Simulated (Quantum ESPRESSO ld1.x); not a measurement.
Species: U63+. Configuration: [Ar] 3d10 4s1. All-electron calculation, scalar-relativistic Kohn-Sham, LDA (Slater exchange, Perdew-Zunger correlation), spin-polarised, spherical densities, point nucleus; open shells are filled with parallel spins first. Program: ld1.x of Quantum ESPRESSO 7.5.

Unscreened Slater integrals over Kohn-Sham orbitals (cm^-1). They are taken over the spin-up orbitals.

integral,value
"F0(4s,4s)",691570
"F0(4s,3d)",861460
"G2(4s,3d)",86656
"F0(4s,3p)",845950
"G1(4s,3p)",89661
"F0(4s,3s)",849300
"G0(4s,3s)",68624
"F0(3d,3d)",1483000
"F2(3d,3d)",762010
"F4(3d,3d)",491810
"F0(3d,3p)",1386800
"F2(3d,3p)",666500
"G1(3d,3p)",722130
"G3(3d,3p)",479990
"F0(3d,3s)",1403900
"G2(3d,3s)",589440
"F0(3p,3p)",1332200
"F2(3p,3p)",663980
"F0(3p,3s)",1343900
"G1(3p,3s)",878020
"F0(3s,3s)",1358800

Time and hardware: the run behind this took 0.63 s on one thread (processor not recorded).
